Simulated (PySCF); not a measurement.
Isomers of C6H13PSi.

All values: PBE0/pcSseg-1 (PySCF) at GFN2-xTB geometries, gas phase, one conformer each.

(1) Rank by the lowest Hirshfeld charge on any atom, highest value first.
A. `[SiH3:1]/[CH:2]=[P:3]/[CH:4]1[CH2:5][CH2:6][CH2:7][CH2:8]1` with C2–P3–C4–C5 -66°, P3–C4–C5–C6 152°, C4–C5–C6–C7 -40°, C5–C6–C7–C8 40°, C6–C7–C8–C4 -24°
B. `[CH3:1]/[C:2]([SiH3:3])=[P:4]/[CH:5]1[CH2:6][CH2:7][CH2:8]1` with C2–P4–C5–C6 175°, P4–C5–C6–C7 -130°, C5–C6–C7–C8 10°, C6–C7–C8–C5 -10°, P4–C5–C8–C7 128°
C. `[CH3:1][C:2]1=[C:3]([SiH3:4])[CH2:5][CH2:6][P:7]1[CH3:8]` with C2–C3–C5–C6 -14°, C3–C5–C6–P7 21°, C5–C6–P7–C8 79°, C1–C2–P7–C6 -170°
D. `[CH3:1][CH:2]([CH3:3])[CH2:4][P:5]=[C:6]=[CH:7][SiH3:8]` with C1–C2–C4–P5 -175°, C2–C4–P5–C6 60°
E. `[CH3:1][SiH2:2][P:3]1[CH:4]=[C:5]([CH3:6])[CH2:7][CH2:8]1` with C1–Si2–P3–C4 76°, Si2–P3–C4–C5 90°, C4–C5–C7–C8 17°, C5–C7–C8–P3 -23°, Si2–P3–C8–C7 -79°
F. `[CH2:1]=[C:2]([CH3:3])[P:4]1[CH2:5][CH:6]([SiH3:7])[CH2:8]1` with C1–C2–P4–C5 55°, C2–P4–C5–C6 81°, P4–C5–C6–Si7 143°, C5–C6–C8–P4 -20°, C2–P4–C8–C6 -81°

(2) Rank by the lowest IAO charge on any atom, lowest value first.
A. `[CH3:1][C:2]1=[C:3]([SiH3:4])[CH2:5][CH2:6][P:7]1[CH3:8]` with C2–C3–C5–C6 -14°, C3–C5–C6–P7 21°, C5–C6–P7–C8 79°, C1–C2–P7–C6 -170°
B. `[CH3:1]/[C:2]([SiH3:3])=[P:4]/[CH:5]1[CH2:6][CH2:7][CH2:8]1` with C2–P4–C5–C6 175°, P4–C5–C6–C7 -130°, C5–C6–C7–C8 10°, C6–C7–C8–C5 -10°, P4–C5–C8–C7 128°
C. `[CH2:1]=[C:2]([CH3:3])[P:4]1[CH2:5][CH:6]([SiH3:7])[CH2:8]1` with C1–C2–P4–C5 55°, C2–P4–C5–C6 81°, P4–C5–C6–Si7 143°, C5–C6–C8–P4 -20°, C2–P4–C8–C6 -81°
D. `C#CP(C)[Si](C)(C)C`
E. `[CH3:1][CH:2]([CH3:3])[CH2:4][P:5]=[C:6]=[CH:7][SiH3:8]` with C1–C2–C4–P5 -175°, C2–C4–P5–C6 60°
F. `[SiH3:1]/[CH:2]=[P:3]/[CH:4]1[CH2:5][CH2:6][CH2:7][CH2:8]1` with C2–P3–C4–C5 -66°, P3–C4–C5–C6 152°, C4–C5–C6–C7 -40°, C5–C6–C7–C8 40°, C6–C7–C8–C4 -24°

(3) Rank by the highest Hirshfeld charge on any atom, highest value first.
A. `[CH3:1][SiH2:2][P:3]1[CH:4]=[C:5]([CH3:6])[CH2:7][CH2:8]1` with C1–Si2–P3–C4 76°, Si2–P3–C4–C5 90°, C4–C5–C7–C8 17°, C5–C7–C8–P3 -23°, Si2–P3–C8–C7 -79°
B. `C#CP(C)[Si](C)(C)C`
C. `[H]/[P:4]=[C:3](\[CH:2]=[CH2:1])[Si:5]([CH3:6])([CH3:7])[CH3:8]` with C1–C2–C3–P4 179°
D. `[SiH3:1]/[CH:2]=[P:3]/[CH:4]1[CH2:5][CH2:6][CH2:7][CH2:8]1` with C2–P3–C4–C5 -66°, P3–C4–C5–C6 152°, C4–C5–C6–C7 -40°, C5–C6–C7–C8 40°, C6–C7–C8–C4 -24°
E. `[CH3:1][CH:2]([CH3:3])[CH2:4][P:5]=[C:6]=[CH:7][SiH3:8]` with C1–C2–C4–P5 -175°, C2–C4–P5–C6 60°
F. `[CH3:1][CH2:2][P:3]1[CH:4]=[C:5]([SiH3:6])[CH2:7][CH2:8]1` with C1–C2–P3–C4 -80°, C2–P3–C4–C5 -90°, C4–C5–C7–C8 -13°, C5–C7–C8–P3 19°, C2–P3–C8–C7 82°

## Answers

(1) F (-0.118 e), B (-0.136 e), D (-0.147 e), C (-0.170 e), A (-0.200 e), E (-0.213 e).

(2) D (-0.715 e), F (-0.689 e), A (-0.606 e), B (-0.492 e), E (-0.456 e), C (-0.428 e).

(3) C (+0.398 e), B (+0.364 e), E (+0.327 e), F (+0.308 e), D (+0.296 e), A (+0.272 e).

All values together:

```
                  SMILES  μ (D)  HOMO (eV)  LUMO (eV)  lowest IAO charge (e)  highest IAO charge (e)  lowest Hirshfeld charge (e)  highest Hirshfeld charge (e)
      C#CP(C)[Si](C)(C)C   1.65      -6.45       0.07             -0.715 (C)             +0.902 (Si)                   -0.217 (C)                   +0.364 (Si)
       CCCC#C[Si@@H](C)P   2.19      -7.06       0.03             -0.710 (C)             +0.760 (Si)                   -0.210 (C)                   +0.330 (Si)
      CCP1C=C([SiH3])CC1   1.32      -6.46      -0.54             -0.441 (C)             +0.598 (Si)                   -0.122 (C)                   +0.308 (Si)
        CCP1CCC=C1[SiH3]   1.96      -6.29      -0.36             -0.479 (C)             +0.599 (Si)                   -0.149 (C)                   +0.299 (Si)
    C/C([SiH3])=P/C1CCC1   0.83      -6.89      -1.67             -0.492 (C)             +0.582 (Si)                   -0.136 (C)                   +0.300 (Si)
       CC(C)CP=C=C[SiH3]   1.56      -6.82      -1.27             -0.456 (C)             +0.631 (Si)                   -0.147 (C)                   +0.327 (Si)
      C[SiH2]P1C=C(C)CC1   1.81      -6.07      -0.13             -0.707 (C)             +0.562 (Si)                   -0.213 (C)                   +0.272 (Si)
      CC(C)C#C[Si@H](C)P   2.26      -7.05       0.09             -0.710 (C)             +0.760 (Si)                   -0.210 (C)                   +0.329 (Si)
      CC1=C([SiH3])CCP1C   0.92      -6.41      -0.35             -0.606 (C)             +0.577 (Si)                   -0.170 (C)                   +0.302 (Si)
    C=C(C)P1CC([SiH3])C1   1.19      -6.18      -0.04             -0.428 (C)             +0.587 (Si)                   -0.118 (C)                   +0.304 (Si)
      [SiH3]/C=P/C1CCCC1   1.90      -7.26      -1.82             -0.689 (C)             +0.620 (Si)                   -0.200 (C)                   +0.296 (Si)
[H]/P=C(\C=C)[Si](C)(C)C   1.41      -6.75      -2.20             -0.720 (C)             +1.054 (Si)                   -0.222 (C)                   +0.398 (Si)
```

Conformers: `[CH3:1][CH2:2][CH2:3][C:4]#[C:5][Si@@H:6]([CH3:7])[PH2:8]` with C1–C2–C3–C4 65°, C5–Si6–P8–H -45° and 48°; `[CH3:1][CH2:2][P:3]1[CH:4]=[C:5]([SiH3:6])[CH2:7][CH2:8]1` with C1–C2–P3–C4 -80°, C2–P3–C4–C5 -90°, C4–C5–C7–C8 -13°, C5–C7–C8–P3 19°, C2–P3–C8–C7 82°; `[CH3:1][CH2:2][P:3]1[CH2:4][CH2:5][CH:6]=[C:7]1[SiH3:8]` with C1–C2–P3–C4 48°; `[CH3:1]/[C:2]([SiH3:3])=[P:4]/[CH:5]1[CH2:6][CH2:7][CH2:8]1` with C2–P4–C5–C6 175°, P4–C5–C6–C7 -130°, C5–C6–C7–C8 10°, C6–C7–C8–C5 -10°, P4–C5–C8–C7 128°; `[CH3:1][CH:2]([CH3:3])[CH2:4][P:5]=[C:6]=[CH:7][SiH3:8]` with C1–C2–C4–P5 -175°, C2–C4–P5–C6 60°; `[CH3:1][SiH2:2][P:3]1[CH:4]=[C:5]([CH3:6])[CH2:7][CH2:8]1` with C1–Si2–P3–C4 76°, Si2–P3–C4–C5 90°, C4–C5–C7–C8 17°, C5–C7–C8–P3 -23°, Si2–P3–C8–C7 -79°; `[CH3:1][CH:2]([CH3:3])[C:4]#[C:5][Si@H:6]([CH3:7])[PH2:8]` with C5–Si6–P8–H -48° and 45°; `[CH3:1][C:2]1=[C:3]([SiH3:4])[CH2:5][CH2:6][P:7]1[CH3:8]` with C2–C3–C5–C6 -14°, C3–C5–C6–P7 21°, C5–C6–P7–C8 79°, C1–C2–P7–C6 -170°; `[CH2:1]=[C:2]([CH3:3])[P:4]1[CH2:5][CH:6]([SiH3:7])[CH2:8]1` with C1–C2–P4–C5 55°, C2–P4–C5–C6 81°, P4–C5–C6–Si7 143°, C5–C6–C8–P4 -20°, C2–P4–C8–C6 -81°; `[SiH3:1]/[CH:2]=[P:3]/[CH:4]1[CH2:5][CH2:6][CH2:7][CH2:8]1` with C2–P3–C4–C5 -66°, P3–C4–C5–C6 152°, C4–C5–C6–C7 -40°, C5–C6–C7–C8 40°, C6–C7–C8–C4 -24°; `[H]/[P:4]=[C:3](\[CH:2]=[CH2:1])[Si:5]([CH3:6])([CH3:7])[CH3:8]` with C1–C2–C3–P4 179°.

Timing: 12 timed runs behind this (PBE0/pcSseg-1 NMR shielding; inputs of 21 atoms) took 33 s to 3.1 min of wall time each (median 53 s), on one thread of various Arm Neoverse and Intel Xeon processors (where recorded). Some hosts were shared with other jobs, which can slow a run.
